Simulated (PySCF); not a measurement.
Level dependence for Bromodifluoromethane (FC(F)Br, CHBrF2)

Geometry:
```
atom   x (Å)   y (Å)   z (Å)
  F1   0.069   0.874  -1.049
  C2   0.125  -0.044  -0.094
  F3   1.105   0.268   0.745
 Br4  -1.562  -0.094   0.864
  H5   0.293  -1.041  -0.528
```

Two-component X2C with spin–orbit coupling, PySCF, PBE0-D3(BJ)/def2-SVP geometry. At PBE0/pcSseg-1 (x2c-TZVPall-2c with free s on Br), spin–orbit X2C: σ(Br, atom 4), ppm = 2170; σ(C2), ppm = 72.3; Vzz(Br, atom 4), au = 7.835.

How do these values move with PBE/pcJ-1 (dyall-v2z on Br), spin–orbit X2C; PBE0/pcJ-2 (dyall-v3z on Br), spin–orbit X2C; B3LYP/pcJ-1 (dyall-v2z on Br), spin–orbit X2C; BHandHLYP/pcJ-1 (dyall-v2z on Br), spin–orbit X2C; KT2/pcJ-1 (dyall-v2z on Br), spin–orbit X2C; PBE0/pcJ-1 (dyall-v2z on Br), spin–orbit X2C?

Answers


```
                                            level  σ(Br, atom 4), ppm  σ(C2), ppm  Vzz(Br, atom 4), au  basis functions
      PBE/pcJ-1 (dyall-v2z on Br), spin–orbit X2C                2087        63.6                7.794              174
     PBE0/pcJ-2 (dyall-v3z on Br), spin–orbit X2C                2154        71.2                7.905              305
    B3LYP/pcJ-1 (dyall-v2z on Br), spin–orbit X2C                2103        68.1                8.163              174
BHandHLYP/pcJ-1 (dyall-v2z on Br), spin–orbit X2C                2211        81.3                8.351              174
      KT2/pcJ-1 (dyall-v2z on Br), spin–orbit X2C                2151        74.1                7.538              174
     PBE0/pcJ-1 (dyall-v2z on Br), spin–orbit X2C                2181        74.1                8.015              174
```

σ(Br, atom 4), ppm: from 2087 (PBE/pcJ-1 (dyall-v2z on Br), spin–orbit X2C) to 2211 (BHandHLYP/pcJ-1 (dyall-v2z on Br), spin–orbit X2C). σ(C2), ppm: from 63.6 (PBE/pcJ-1 (dyall-v2z on Br), spin–orbit X2C) to 81.3 (BHandHLYP/pcJ-1 (dyall-v2z on Br), spin–orbit X2C). Vzz(Br, atom 4), au: from 7.538 (KT2/pcJ-1 (dyall-v2z on Br), spin–orbit X2C) to 8.351 (BHandHLYP/pcJ-1 (dyall-v2z on Br), spin–orbit X2C).

Run times: 7 timed runs behind this (inputs of 5 atoms) needed 17 s to 2.3 min of wall time each (median 47 s), on one thread of Arm Neoverse V1 or Arm Neoverse V2. Among them: KT2/pcJ-1 Br:dyall-v2z NMR shielding, 17 s; PBE/pcJ-1 Br:dyall-v2z NMR shielding, 18 s; B3LYP/pcJ-1 Br:dyall-v2z NMR shielding, 47 s; PBE0/pcJ-1 Br:dyall-v2z NMR shielding, 47 s; BHandHLYP/pcJ-1 Br:dyall-v2z NMR shielding, 52 s; PBE0/pcJ-2 Br:dyall-v3z NMR shielding, 2.3 min. This isn't a like-for-like benchmark. The hosts were shared with other jobs, which can slow a run.
